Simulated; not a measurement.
The numbers below are computed, except where a source is named.
The krypton ion Kr+, configuration [Ar] 3d10 4s1 4p6 (not the ground configuration). Level of theory: scalar-relativistic Kohn-Sham, PBEsol, spin-unpolarised, spherical densities, finite nucleus; Fermi nuclear charge, rms radius 4.1884 fm (a radial shooting solver on a logarithmic mesh with Libxc functionals).

Unscreened Slater integrals over Kohn-Sham orbitals (eV).

integral,value
"F0(4p,4p)",13.590
"F2(4p,4p)",7.0925
"F0(4p,4s)",14.653
"G1(4p,4s)",9.7230
"F0(4p,3d)",17.760
"F2(4p,3d)",3.6702
"G1(4p,3d)",1.2091
"G3(4p,3d)",1.1217
"F0(4p,3p)",17.798
"F2(4p,3p)",3.5521
"G0(4p,3p)",0.87235
"G2(4p,3p)",1.0156
"F0(4s,4s)",16.040
"F0(4s,3d)",20.500
"G2(4s,3d)",1.7261
"F0(4s,3p)",20.557
"G1(4s,3p)",1.4178
"F0(3d,3d)",44.935
"F2(3d,3d)",21.601
"F4(3d,3d)",13.608
"F0(3d,3p)",44.940
"F2(3d,3p)",21.602
"G1(3d,3p)",25.983
"G3(3d,3p)",16.172
"F0(3p,3p)",45.415
"F2(3p,3p)",22.785

Cost: the calculation behind this took 0.06 s on one thread (processor not recorded).
